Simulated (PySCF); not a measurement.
Unrelated species, one level of theory. Level of theory: TDDFT CAM-B3LYP/def2-SVPD, vertical, gas phase, core orbitals frozen in the response (PySCF 2.14.0, density-fitted response routines). Geometries: GFN2-xTB; one conformer of each isolated species. Triplets are in the Tamm–Dancoff approximation. 'Strongest' means the level of largest summed f among the lowest 8 singlets; it needn't be the same kind of state in each.

Question: Rank by computed lowest singlet excitation energy, lowest first.
A. `FC(F)(F)C1=CSC[SiH2]1`
B. `C/C=C\CC(F)(F)Cl`
C. `FCC(=C=S)[SiH2]C(F)F`
D. `[SiH3][SiH2]n1cccc1`

Answer: C (2.55 eV), A (5.06 eV), D (5.49 eV), B (7.14 eV).

```json
{"SMILES": "FCC(=C=S)[SiH2]C(F)F", "S1 (eV)": "2.55", "LUMO (eV)": "-1.54", "f (strongest)": "0.92", "α (au)": "100.2", "T1 (eV)": "2.24", "gap (eV)": "6.67", "S1 mainly": "H→L (99%)"}
{"SMILES": "FC(F)(F)C1=CSC[SiH2]1", "S1 (eV)": "5.06", "LUMO (eV)": "0.02", "f (strongest)": "0.19", "α (au)": "92.0", "T1 (eV)": "3.47", "gap (eV)": "8.08", "S1 mainly": "H→L (97%)"}
{"SMILES": "[SiH3][SiH2]n1cccc1", "S1 (eV)": "5.49", "LUMO (eV)": "0.61", "f (strongest)": "0.07", "α (au)": "106.2", "T1 (eV)": "4.27", "gap (eV)": "8.11", "S1 mainly": "H→L (89%)"}
{"SMILES": "C/C=C\\CC(F)(F)Cl", "S1 (eV)": "7.14", "LUMO (eV)": "1.05", "f (strongest)": "0.20", "α (au)": "76.0", "T1 (eV)": "4.43", "gap (eV)": "9.97", "S1 mainly": "H→L (83%)"}
```

H and L stand for HOMO and LUMO.

- `FCC(=C=S)[SiH2]C(F)F`: Löwdin shares by element: HOMO carbon 44% or more, sulfur 43%; LUMO carbon 45% or more, sulfur 39%, silicon 6%.
- `FC(F)(F)C1=CSC[SiH2]1`: Löwdin shares by element: HOMO sulfur 47%, carbon 40% or more; LUMO carbon 60% or more, sulfur 12%, silicon 7% (atoms not listed hold the other 21%).
- `[SiH3][SiH2]n1cccc1`: Löwdin shares by element: HOMO carbon 84% (atoms not listed hold the other 16%); LUMO silicon 57%, hydrogen 17% or more (atoms not listed hold the other 26%).
- `C/C=C\CC(F)(F)Cl`: Löwdin shares by element: HOMO carbon 81% or more (atoms not listed hold the other 19%); LUMO chlorine 46%, carbon 33% or more (atoms not listed hold the other 22%).

Time and hardware: 4 timed runs behind this (TDDFT CAM-B3LYP/def2-SVPD; inputs of 14 to 16 atoms) took 43 s to 2.5 min of wall time each, on one thread of Intel Xeon at 2.5 GHz (where recorded). Some hosts were shared with other jobs, which can slow a run.
